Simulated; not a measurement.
# Nudged elastic band run: Cl2Ge2H6O

Input:

```yaml
crystal:
  periodic: [false, false, false]
  atoms:
    - { symbol: Ge, position_ang: [0.520262, -0.31115, -0.292417] }
    - { symbol: Cl, position_ang: [0.116814, 0.352703, 1.731843] }
    - { symbol: O, position_ang: [2.189316, -0.810652, -0.361757] }
    - { symbol: H, position_ang: [2.854981, -0.178986, -0.129038] }
    - { symbol: Cl, position_ang: [0.305997, 1.449836, -1.534086] }
    - { symbol: Ge, position_ang: [-0.965404, -2.120813, -0.981342] }
    - { symbol: H, position_ang: [-0.749374, -3.302616, -0.036588] }
    - { symbol: H, position_ang: [-2.400672, -1.60517, -0.887948] }
    - { symbol: H, position_ang: [-0.616165, -2.498963, -2.420638] }
    - { symbol: H, position_ang: [-3.947446, 0.359903, 1.907513] }
    - { symbol: H, position_ang: [-3.205209, 0.424208, 1.962258] }
basis:
  gaussian: { orbitals: def2-SVP }
hamiltonian:
  xc: hf
neb:
  order_check: false
  images: 5
  f_tol: 0.05
  max_iterations: 60
  final_atoms:
    - { symbol: Ge, position_ang: [-0.90013083, 0.3556874, -0.50211642] }
    - { symbol: Cl, position_ang: [1.04675465, -2.30294755, 2.3210195] }
    - { symbol: O, position_ang: [0.39798088, 0.44923706, 0.70543985] }
    - { symbol: H, position_ang: [0.82295658, 1.28760548, 0.82173369] }
    - { symbol: Cl, position_ang: [-0.08728903, 1.20658697, -2.33673572] }
    - { symbol: Ge, position_ang: [-1.44090429, -2.0054151, -0.86780393] }
    - { symbol: H, position_ang: [-2.09104633, -2.58831677, 0.38674949] }
    - { symbol: H, position_ang: [-2.42867948, -2.05269719, -2.03838816] }
    - { symbol: H, position_ang: [-0.15496212, -2.74590428, -1.22655485] }
    - { symbol: H, position_ang: [-2.02563379, 1.30010179, -0.07852637] }
    - { symbol: H, position_ang: [0.96405374, -1.14563781, 1.77298293] }
  initial_path:
    images:
      - { positions_ang: [[0.520262, -0.31115, -0.292417], [0.116814, 0.352703, 1.731843], [2.189316, -0.810652, -0.361757], [2.854981, -0.178986, -0.129038], [0.305997, 1.449836, -1.534086], [-0.965404, -2.120813, -0.981342], [-0.749374, -3.302616, -0.036588], [-2.400672, -1.60517, -0.887948], [-0.616165, -2.498963, -2.420638], [-3.947446, 0.359903, 1.907513], [-3.205209, 0.424208, 1.962258]] }
      - { positions_ang: [[0.34414846, -0.20635145, -0.18896334], [0.02193494, 0.2534259, 2.01538031], [2.02435318, -0.54174624, -0.39667904], [2.57629846, -0.43842396, -0.26738105], [-0.13216483, 1.56542505, -1.29650946], [-1.00480382, -2.07186248, -0.92428083], [-1.11709258, -3.09059464, 0.09018275], [-2.29315687, -1.59993371, -1.23699932], [-0.41619047, -2.64782281, -2.07209312], [-3.23047675, 0.24328934, 1.43532576], [-2.6697497, 0.29289499, 1.79981732]] }
      - { positions_ang: [[0.16803492, -0.10155289, -0.08550967], [-0.07294412, 0.1541488, 2.29891763], [1.85939036, -0.27284047, -0.43160108], [2.29761591, -0.69786192, -0.4057241], [-0.57032667, 1.6810141, -1.05893291], [-1.04420364, -2.02291197, -0.86721966], [-1.48481116, -2.87857328, 0.2169535], [-2.18564175, -1.59469742, -1.58605065], [-0.21621594, -2.79668261, -1.72354823], [-2.51350751, 0.12667569, 0.96313853], [-2.1342904, 0.16158198, 1.63737664]] }
      - { positions_ang: [[-0.00807862, 0.00324566, 0.01794399], [-0.16782318, 0.0548717, 2.58245494], [1.69442754, -0.00393471, -0.46652312], [2.01893337, -0.95729988, -0.54406714], [-1.0084885, 1.79660315, -0.82135637], [-1.08360346, -1.97396145, -0.81015848], [-1.85252973, -2.66655192, 0.34372425], [-2.07812662, -1.58946113, -1.93510197], [-0.01624141, -2.94554242, -1.37500335], [-1.79653826, 0.01006203, 0.49095129], [-1.59883111, 0.03026897, 1.47493595]] }
      - { positions_ang: [[-0.30542936, 0.12072624, -0.15540948], [0.2370361, -0.73106805, 2.4953098], [1.26227865, 0.14712255, -0.0758688], [1.62027444, -0.2089981, -0.0888002], [-0.70142201, 1.59993109, -1.32648282], [-1.20270374, -1.984446, -0.82937363], [-1.93203527, -2.64047354, 0.358066], [-2.19497757, -1.74387315, -1.9695307], [-0.06248165, -2.87899637, -1.32552052], [-1.87290344, 0.44007528, 0.30112541], [-0.74453616, -0.36169996, 1.57428494]] }
      - { positions_ang: [[-0.60278009, 0.23820682, -0.32876295], [0.64189537, -1.5170078, 2.40816465], [0.83012976, 0.2981798, 0.31478553], [1.22161551, 0.53930369, 0.36646675], [-0.39435552, 1.40325903, -1.83160927], [-1.32180401, -1.99493055, -0.84858878], [-2.0115408, -2.61439516, 0.37240775], [-2.31182852, -1.89828517, -2.00395943], [-0.10872188, -2.81245032, -1.27603769], [-1.94926861, 0.87008854, 0.11129952], [0.10975879, -0.75366888, 1.67363394]] }
      - { positions_ang: [[-0.90013083, 0.3556874, -0.50211642], [1.04675465, -2.30294755, 2.3210195], [0.39798088, 0.44923706, 0.70543985], [0.82295658, 1.28760548, 0.82173369], [-0.08728903, 1.20658697, -2.33673572], [-1.44090429, -2.0054151, -0.86780393], [-2.09104633, -2.58831677, 0.38674949], [-2.42867948, -2.05269719, -2.03838816], [-0.15496212, -2.74590428, -1.22655485], [-2.02563379, 1.30010179, -0.07852637], [0.96405374, -1.14563781, 1.77298293]] }
```

Command:

```bash
$ dft run input.yaml --threads 4 --pin off --max-ram 5120MiB --backend cpu --events-out ev --progress --plain --runs-dir out
```

Output, in part (warnings, iteration lines, the closing report on the highest movable image, with atoms numbered from 0):

```
NEB end point (image 0): max|allowed force component| = 9.804e-3 eV/Å (the criterion of neb.relax_end_points is 1.000e-2)
NEB end point (image 6): max|allowed force component| = 2.994e-2 eV/Å (the criterion of neb.relax_end_points is 1.000e-2)
NEB iter   1: max|band force component| = 2.009e2 eV/Å  barrier→ = 32.2421 eV  barrier← = 31.9655 eV  Δτ_max = 0.2000 Å  (229 SCF iters)
NEB iter   2: max|band force component| = 4.384e1 eV/Å  barrier→ = 10.6693 eV  barrier← = 10.3927 eV  Δτ_max = 0.2000 Å  (173 SCF iters)
NEB iter   3: max|band force component| = 2.529e1 eV/Å  barrier→ = 5.0307 eV  barrier← = 4.7540 eV  Δτ_max = 0.2000 Å  (164 SCF iters)
NEB iter   4: max|band force component| = 1.204e1 eV/Å  barrier→ = 2.5659 eV  barrier← = 2.2893 eV  Δτ_max = 0.2000 Å  (168 SCF iters)
NEB iter   5: max|band force component| = 5.448e0 eV/Å  barrier→ = 2.6063 eV  barrier← = 2.3297 eV  Δτ_max = 0.2000 Å  (161 SCF iters)
NEB iter   6: max|band force component| = 2.365e0 eV/Å  barrier→ = 2.4283 eV  barrier← = 2.1517 eV  Δτ_max = 0.2000 Å  (161 SCF iters)
NEB iter   7: max|band force component| = 1.282e0 eV/Å  barrier→ = 2.3492 eV  barrier← = 2.0726 eV  Δτ_max = 0.2000 Å  (162 SCF iters)
NEB iter   8: max|band force component| = 1.268e0 eV/Å  barrier→ = 2.1493 eV  barrier← = 1.8727 eV  Δτ_max = 0.2000 Å  (160 SCF iters)
NEB iter   9: max|band force component| = 1.058e0 eV/Å  barrier→ = 1.8844 eV  barrier← = 1.6078 eV  Δτ_max = 0.1996 Å  (152 SCF iters)
NEB iter  10: max|band force component| = 8.154e-1 eV/Å  barrier→ = 1.5174 eV  barrier← = 1.2408 eV  Δτ_max = 0.1998 Å  (157 SCF iters)
NEB iter  11: max|band force component| = 1.077e0 eV/Å  barrier→ = 1.2383 eV  barrier← = 0.9617 eV  Δτ_max = 0.1000 Å  (158 SCF iters)
NEB iter  12: max|band force component| = 6.200e-1 eV/Å  barrier→ = 1.1127 eV  barrier← = 0.8361 eV  Δτ_max = 0.1009 Å  (156 SCF iters)
NEB iter  13: max|band force component| = 4.963e-1 eV/Å  barrier→ = 1.0227 eV  barrier← = 0.7461 eV  CI = image 3  Δτ_max = 0.2000 Å  (156 SCF iters)
NEB iter  14: max|band force component| = 9.178e-1 eV/Å  barrier→ = 1.0783 eV  barrier← = 0.8017 eV  CI = image 3  Δτ_max = 0.1000 Å  (156 SCF iters)
NEB iter  15: max|band force component| = 9.472e-1 eV/Å  barrier→ = 1.0468 eV  barrier← = 0.7702 eV  CI = image 3  Δτ_max = 0.2000 Å  (160 SCF iters)
NEB iter  16: max|band force component| = 1.413e0 eV/Å  barrier→ = 1.0381 eV  barrier← = 0.7615 eV  CI = image 3  Δτ_max = 0.2000 Å  (158 SCF iters)
NEB iter  17: max|band force component| = 1.966e0 eV/Å  barrier→ = 1.1048 eV  barrier← = 0.8282 eV  CI = image 3  Δτ_max = 0.1991 Å  (158 SCF iters)
NEB iter  18: max|band force component| = 2.425e0 eV/Å  barrier→ = 1.2703 eV  barrier← = 0.9937 eV  CI = image 3  Δτ_max = 0.1996 Å  (157 SCF iters)
NEB iter  19: max|band force component| = 2.818e0 eV/Å  barrier→ = 1.5344 eV  barrier← = 1.2577 eV  CI = image 3  Δτ_max = 0.2000 Å  (145 SCF iters)
NEB iter  20: max|band force component| = 3.234e0 eV/Å  barrier→ = 2.2086 eV  barrier← = 1.9320 eV  CI = image 3  Δτ_max = 0.2000 Å  (149 SCF iters)
NEB iter  21: max|band force component| = 3.204e0 eV/Å  barrier→ = 2.6209 eV  barrier← = 2.3443 eV  CI = image 3  Δτ_max = 0.2000 Å  (138 SCF iters)
NEB iter  22: max|band force component| = 2.740e0 eV/Å  barrier→ = 2.7571 eV  barrier← = 2.4805 eV  CI = image 3  Δτ_max = 0.2000 Å  (147 SCF iters)
NEB iter  23: max|band force component| = 2.221e0 eV/Å  barrier→ = 3.0301 eV  barrier← = 2.7534 eV  CI = image 3  Δτ_max = 0.2000 Å  (149 SCF iters)
NEB iter  24: max|band force component| = 1.394e0 eV/Å  barrier→ = 3.1310 eV  barrier← = 2.8543 eV  CI = image 3  Δτ_max = 0.2000 Å  (145 SCF iters)
NEB iter  25: max|band force component| = 1.477e0 eV/Å  barrier→ = 2.9321 eV  barrier← = 2.6555 eV  CI = image 3  Δτ_max = 0.1927 Å  (146 SCF iters)
NEB iter  26: max|band force component| = 1.135e0 eV/Å  barrier→ = 2.7746 eV  barrier← = 2.4980 eV  CI = image 3  Δτ_max = 0.2000 Å  (142 SCF iters)
NEB iter  27: max|band force component| = 8.239e-1 eV/Å  barrier→ = 2.6427 eV  barrier← = 2.3661 eV  CI = image 3  Δτ_max = 0.1874 Å  (144 SCF iters)
NEB iter  28: max|band force component| = 6.757e-1 eV/Å  barrier→ = 2.5335 eV  barrier← = 2.2569 eV  CI = image 3  Δτ_max = 0.2000 Å  (145 SCF iters)
NEB iter  29: max|band force component| = 6.723e-1 eV/Å  barrier→ = 2.5138 eV  barrier← = 2.2372 eV  CI = image 3  Δτ_max = 0.2000 Å  (144 SCF iters)
NEB iter  30: max|band force component| = 8.943e-1 eV/Å  barrier→ = 2.5529 eV  barrier← = 2.2763 eV  CI = image 3  Δτ_max = 0.1003 Å  (139 SCF iters)
NEB iter  31: max|band force component| = 6.740e-1 eV/Å  barrier→ = 2.4939 eV  barrier← = 2.2173 eV  CI = image 3  Δτ_max = 0.1006 Å  (144 SCF iters)
NEB iter  32: max|band force component| = 3.795e-1 eV/Å  barrier→ = 2.4612 eV  barrier← = 2.1846 eV  CI = image 3  Δτ_max = 0.1002 Å  (147 SCF iters)
NEB iter  33: max|band force component| = 2.302e-1 eV/Å  barrier→ = 2.4408 eV  barrier← = 2.1642 eV  CI = image 3  Δτ_max = 0.0997 Å  (147 SCF iters)
NEB iter  34: max|band force component| = 1.359e-1 eV/Å  barrier→ = 2.4259 eV  barrier← = 2.1493 eV  CI = image 3  Δτ_max = 0.1000 Å  (132 SCF iters)
NEB iter  35: max|band force component| = 1.210e-1 eV/Å  barrier→ = 2.4144 eV  barrier← = 2.1378 eV  CI = image 3  Δτ_max = 0.1001 Å  (142 SCF iters)
NEB iter  36: max|band force component| = 1.501e-1 eV/Å  barrier→ = 2.4071 eV  barrier← = 2.1305 eV  CI = image 3  Δτ_max = 0.0500 Å  (140 SCF iters)
NEB iter  37: max|band force component| = 1.456e-1 eV/Å  barrier→ = 2.4042 eV  barrier← = 2.1276 eV  CI = image 3  Δτ_max = 0.0500 Å  (141 SCF iters)
NEB iter  38: max|band force component| = 1.398e-1 eV/Å  barrier→ = 2.4022 eV  barrier← = 2.1256 eV  CI = image 3  Δτ_max = 0.0500 Å  (141 SCF iters)
NEB iter  39: max|band force component| = 1.176e-1 eV/Å  barrier→ = 2.4012 eV  barrier← = 2.1246 eV  CI = image 3  Δτ_max = 0.0420 Å  (142 SCF iters)
NEB iter  40: max|band force component| = 1.082e-1 eV/Å  barrier→ = 2.4009 eV  barrier← = 2.1242 eV  CI = image 3  Δτ_max = 0.0414 Å  (142 SCF iters)
NEB iter  41: max|band force component| = 8.194e-2 eV/Å  barrier→ = 2.4007 eV  barrier← = 2.1241 eV  CI = image 3  Δτ_max = 0.0458 Å  (144 SCF iters)
NEB iter  42: max|band force component| = 4.223e-2 eV/Å  barrier→ = 2.4006 eV  barrier← = 2.1240 eV  CI = image 3  Δτ_max = 0.0000 Å  (293 SCF iters)
Total energy: -140062.87082529 eV, -5147.2155648058 hartree
Atom 0 at    -0.385504     0.048753    -0.384291 Å, force    -0.013855    -0.005584     0.002931 eV/Å
Atom 1 at     0.213089    -1.364212     2.046977 Å, force     0.002381    -0.003946     0.001429 eV/Å
Atom 2 at     1.230425     0.603389    -0.162956 Å, force     0.017956    -0.000902     0.006479 eV/Å
Atom 3 at     1.692825     0.123104     0.516276 Å, force    -0.003264     0.005632    -0.005811 eV/Å
Atom 4 at    -1.304371     1.624539    -1.541582 Å, force     0.000949     0.002400    -0.001830 eV/Å
Atom 5 at    -1.185293    -2.202500    -0.944033 Å, force    -0.006856     0.003043    -0.005096 eV/Å
Atom 6 at    -2.347824    -2.480843    -0.002264 Å, force     0.000988     0.000727     0.000996 eV/Å
Atom 7 at    -1.660892    -2.131347    -2.398760 Å, force     0.000405    -0.000922     0.004475 eV/Å
Atom 8 at    -0.006184    -3.145943    -0.781026 Å, force     0.005797    -0.002944    -0.000495 eV/Å
Atom 9 at    -1.281627     0.637187     1.080319 Å, force     0.006351    -0.010604     0.007777 eV/Å
Atom 10 at    -0.861543     0.046172     1.529139 Å, force    -0.010851     0.013102    -0.010855 eV/Å
Dipole moment:    -0.399793    -0.193810    -0.547372 e Å
```

The forces met the threshold. Neighbouring images differ by up to 2.4 eV, so the band resolves the path poorly. A vibrational analysis at the climbing image gives one clearly imaginary mode, 712i cm⁻¹: a first-order saddle point. The orbitals stay closed-shell, which can raise the energy where a bond breaks towards radicals; this wasn't checked here.

Final band (atoms are numbered from 1 in the order of the input):

```
image  path coordinate (Å)  energy (eV)  Ge1–Cl2 (Å)  H10–H11 (Å)  Ge1–H10 (Å)
    0                 0.00         0.00         2.17         0.75         5.02
    1                 4.22         0.00         2.16         0.75         4.96
    2                 8.43         0.02         2.16         0.75         3.95
    3                12.64         2.40         2.88         0.85         1.82
    4                14.47         0.55         3.51         2.49         1.53
    5                16.30         0.31         3.90         3.55         1.53
    6                18.13         0.28         4.34         4.28         1.53
```

Run time: 7.3 min on 4 threads of Arm Neoverse V2, on a shared host, peak memory 0.46 GiB.
